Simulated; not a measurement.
C4H9NO (SMILES CC(=O)N(C)C), singlet, at a GFN2-xTB geometry. Base run: PBE0/STO-3G.

The input:
Input:
```yaml
crystal:
  periodic: [false, false, false]
  atoms:
    - {symbol: C, position_ang: [-1.67732196, -0.50074772, -0.65125544]}
    - {symbol: N, position_ang: [-0.57422778, -0.00792134, 0.14175086]}
    - {symbol: C, position_ang: [-0.86869143, 0.33280828, 1.51208061]}
    - {symbol: C, position_ang: [0.67424499, -0.00386145, -0.38905005]}
    - {symbol: C, position_ang: [1.78455202, 0.44966916, 0.53412904]}
    - {symbol: O, position_ang: [0.88585823, -0.33651426, -1.53961564]}
    - {symbol: H, position_ang: [-2.44944444, 0.26546260, -0.74932265]}
    - {symbol: H, position_ang: [-1.29193779, -0.75297076, -1.63723256]}
    - {symbol: H, position_ang: [-2.11223673, -1.39244003, -0.19336541]}
    - {symbol: H, position_ang: [-0.34513720, 1.23939610, 1.81400081]}
    - {symbol: H, position_ang: [-0.59346284, -0.47578459, 2.19769932]}
    - {symbol: H, position_ang: [-1.93881019, 0.51078421, 1.60496050]}
    - {symbol: H, position_ang: [2.72960926, 0.32720761, 0.01256754]}
    - {symbol: H, position_ang: [1.66052237, 1.49927813, 0.79283406]}
    - {symbol: H, position_ang: [1.79692460, -0.14057928, 1.44710246]}
basis:
  gaussian:
    orbitals: STO-3G
hamiltonian:
  xc: pbe0
```

The bond that is stretched is that between atoms 9 and 1. A test that says stable can miss a lower solution.

Each row names what was changed in the base input (with any setting that the change needs).

```json
[
 {"change": "base", "ΔE vs base (kcal/mol)": "0.000", "<S^2>": "0.000", "stability test says": "minimum (restricted orbitals)"},
 {"change": "spin_polarized = on; lower_state_search = off", "ΔE vs base (kcal/mol)": "0.000", "<S^2>": "0.000", "stability test says": "undecided (no full test)"},
 {"change": "spin_polarized = on; lower_state_search = standard", "ΔE vs base (kcal/mol)": "0.000", "<S^2>": "0.000", "stability test says": "minimum"},
 {"change": "bond × 1.25", "ΔE vs base (kcal/mol)": "20.69", "<S^2>": "0.000", "stability test says": "minimum (restricted orbitals)"},
 {"change": "spin_polarized = on; lower_state_search = off; bond × 1.25", "ΔE vs base (kcal/mol)": "20.69", "<S^2>": "0.000", "stability test says": "undecided (no full test)"},
 {"change": "spin_polarized = on; lower_state_search = standard; bond × 1.25", "ΔE vs base (kcal/mol)": "20.69", "<S^2>": "0.000", "stability test says": "minimum"},
 {"change": "bond × 1.5", "ΔE vs base (kcal/mol)": "59.41", "<S^2>": "0.000", "stability test says": "minimum (restricted orbitals)"},
 {"change": "spin_polarized = on; lower_state_search = off; bond × 1.5", "ΔE vs base (kcal/mol)": "59.41", "<S^2>": "0.000", "stability test says": "undecided (no full test)"},
 {"change": "spin_polarized = on; lower_state_search = standard; bond × 1.5", "ΔE vs base (kcal/mol)": "59.41", "<S^2>": "0.000", "stability test says": "minimum"},
 {"change": "bond × 1.8", "ΔE vs base (kcal/mol)": "103.9", "<S^2>": "0.000", "stability test says": "minimum (restricted orbitals)"},
 {"change": "spin_polarized = on; lower_state_search = off; bond × 1.8", "ΔE vs base (kcal/mol)": "103.9", "<S^2>": "0.000", "stability test says": "undecided (no full test)"},
 {"change": "spin_polarized = on; lower_state_search = standard; bond × 1.8", "ΔE vs base (kcal/mol)": "102.8", "<S^2>": "0.257", "stability test says": "minimum"},
 {"change": "bond × 2.2", "ΔE vs base (kcal/mol)": "147.8", "<S^2>": "0.000", "stability test says": "minimum (restricted orbitals)"},
 {"change": "spin_polarized = on; lower_state_search = off; bond × 2.2", "ΔE vs base (kcal/mol)": "147.8", "<S^2>": "0.000", "stability test says": "undecided (no full test)"},
 {"change": "spin_polarized = on; lower_state_search = standard; bond × 2.2", "ΔE vs base (kcal/mol)": "124.9", "<S^2>": "0.858", "stability test says": "minimum"},
 {"change": "bond × 3.0", "ΔE vs base (kcal/mol)": "190.0", "<S^2>": "0.000", "stability test says": "minimum (restricted orbitals)"},
 {"change": "spin_polarized = on; lower_state_search = off; bond × 3.0", "ΔE vs base (kcal/mol)": "130.5", "<S^2>": "1.001", "stability test says": "undecided (no full test)"},
 {"change": "spin_polarized = on; lower_state_search = standard; bond × 3.0", "ΔE vs base (kcal/mol)": "130.5", "<S^2>": "1.001", "stability test says": "minimum"}
]
```

Where a bond breaks into two radicals, a solution with restricted orbitals usually stops being the lowest and lies too high; an unrestricted one lies lower at the price of spin contamination, which <S^2> shows.
